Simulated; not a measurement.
The francium ion Fr23+, 64 electrons, occupied as [Kr] 4d10 4f14 5s2 5p2. Calculated with a radial shooting solver on a logarithmic mesh with Libxc functionals: Dirac Kohn-Sham, exchange-only PBE, spin-unpolarised, spherical densities, finite nucleus; open shells fill j = l - 1/2 first; Fermi nuclear charge, rms radius 5.6951 fm.

X-ray form factor f0, the Fourier transform of the density (f0(0) = 64):

sin(theta)/lambda (1/angstrom),f0 (electrons)
0.05,63.851
0.1,63.408
0.15,62.683
0.2,61.693
0.25,60.463
0.3,59.020
0.4,55.630
0.5,51.791
0.6,47.759
0.8,39.915
1,33.128
1.25,26.540
1.5,21.849
2,16.402

Time and hardware: the run behind this took 0.13 s of wall time on one thread (processor not recorded).
